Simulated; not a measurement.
Relaxing a trial structure of CH3BFMg+

The starting geometry of this gas-phase singlet was optimised with GFN2-xTB.

| atom | x (Å) | y (Å) | z (Å) |
| --- | --- | --- | --- |
| C | -2.5181 | 0.0534 | 1.3746 |
| B | -2.3246 | 0.8258 | 2.5324 |
| F | -0.5366 | -2.6261 | 2.0773 |
| Mg | -1.0906 | -1.1490 | 2.6524 |
| H | -2.3529 | 1.6497 | 3.3471 |
| H | -1.9881 | 0.2144 | 0.4267 |
| H | -3.3779 | -0.6080 | 1.2053 |

**Question.** Where would you expect an optimisation with PBE0-D3(BJ)/pcseg-1 to take it?

**Answer.** A bond breaks, giving a structure given below by its coordinates. Contacts that open: B2–Mg4 (2.33 → 3.09 Å).

The energy falls by 0.83 eV over 14 steps:

| step | E − E(last) (eV) |
| --- | --- |
| 1 | 0.832 |
| 2 | 0.500 |
| 4 | 0.158 |
| 5 | 0.027 |
| 7 | 0.002 |
| 8 | 0.001 |
| 10 | 0.000 |
| 11 | 0.000 |
| 13 | 0.000 |
| 14 | 0.000 |

Final geometry (Å):

```xyz
7

C    -2.4638    0.0591    1.4766
B    -2.4826    1.0508    2.4872
F    -0.1094   -2.9371    2.5110
Mg   -1.1711   -1.6886    1.9389
H    -2.4613    1.8457    3.3619
H    -2.0445    0.4323    0.5238
H    -3.4561   -0.4020    1.3163
```

Frequencies at the end are all real (lowest 38 cm⁻¹). Run with an electronic-structure code, 68 s on 1 thread of AMD EPYC (Zen 3) (shared host).
